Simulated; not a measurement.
Results of a calculation; reference values are marked as such.
Q: These are the eigenvalues of the occupied orbitals of an atom or ion with whole-number occupations (eV). Code: a radial shooting solver on a logarithmic mesh with Libxc functionals. Model: scalar-relativistic Kohn-Sham, BLYP, spin-polarised, spherical densities, finite nucleus; Fermi nuclear charge, rms radius of each element as measured or else 0.836 A^(1/3) + 0.57 fm.

| orbital | eigenvalue |
|---|---|
| 1s up | -93228.45 |
| 1s down | -93228.40 |
| 2s up | -16835.57 |
| 2s down | -16835.55 |
| 2p up | -14369.00 |
| 2p down | -14368.97 |
| 3s up | -4092.971 |
| 3s down | -4092.945 |
| 3p up | -3390.395 |
| 3p down | -3390.366 |
| 3d up | -2693.867 |
| 3d down | -2693.840 |
| 4s up | -958.6945 |
| 4s down | -958.6504 |
| 4p up | -728.4373 |
| 4p down | -728.3906 |
| 4d up | -468.1446 |
| 4d down | -468.0924 |
| 4f up | -182.3917 |
| 4f down | -182.3329 |
| 5s up | -181.0555 |
| 5s down | -180.9300 |
| 5p up | -115.4221 |
| 5p down | -115.2950 |
| 5d up | -42.4446 |
| 5d down | -42.1519 |
| 6s up | -25.6514 |
| 6s down | -24.4735 |
| 6p up | -13.0857 |
| 7p up | -1.8872 |

Which element is it, and in what charge state? The configuration may be excited. Open shells, if any, are filled with parallel spins first.

A: Z = 84, polonium, charge 0: Po in [Hg] 6p2 7p2. The list shows which subshells hold electrons but not how many an open one holds; the 1s level, -3426.1 hartree, gives Z - s = 82.8 by -(Z - s)^2/2, which with screening and relativity narrows Z to a few neighbours, and the depths of the outer levels then fix element, charge and occupations together.

Timing: the run behind this needed 0.42 s (wall time) on one thread (processor not recorded).
